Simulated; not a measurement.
One composition, many first guesses: YH2. Multiplicity 2 throughout.

Calculation: CCSD(T)/def2-TZVP with def2 ECPs, unrestricted, no frozen orbitals.

```tsv
	start	first stationary point	final structure	point group	ΔE (kcal/mol)
A	bent 150	minimum	same bonds, bent, 119°	C2v	0.0
B	bent 120	minimum	same bonds, bent, 119°	C2v	0.0
C	bent 90	minimum	same bonds, bent, 119°	C2v	0.0
D	linear	saddle of order 2 (D∞h; linear; against the end: H–Y 2.05 against 1.98 Å; sorted bond angles differing by up to 61°, perhaps another electronic state)	same bonds, bent, 119°	C2v	0.0
```

A symmetric start tends to keep its symmetry and may stop on a saddle point; such points were followed down their imaginary modes. ΔE is the electronic energy of the final structure above the lowest one found. Bonds are judged by distance (1.2 times the sum of covalent radii, 1.32 for bridging hydrogen, 1.5 where pieces are held stiffly; atoms across a flat four-ring of two O, N, S or halogen bridges, and doubly bridged s-block atoms, are not joined). These are local relaxations, not a global search.
Frozen orbitals beyond the core potentials: 0. Spin–orbit coupling is left out, which matters for heavy atoms. The multiplicity was held at 2; other spin states were not compared, and one may lie lower.
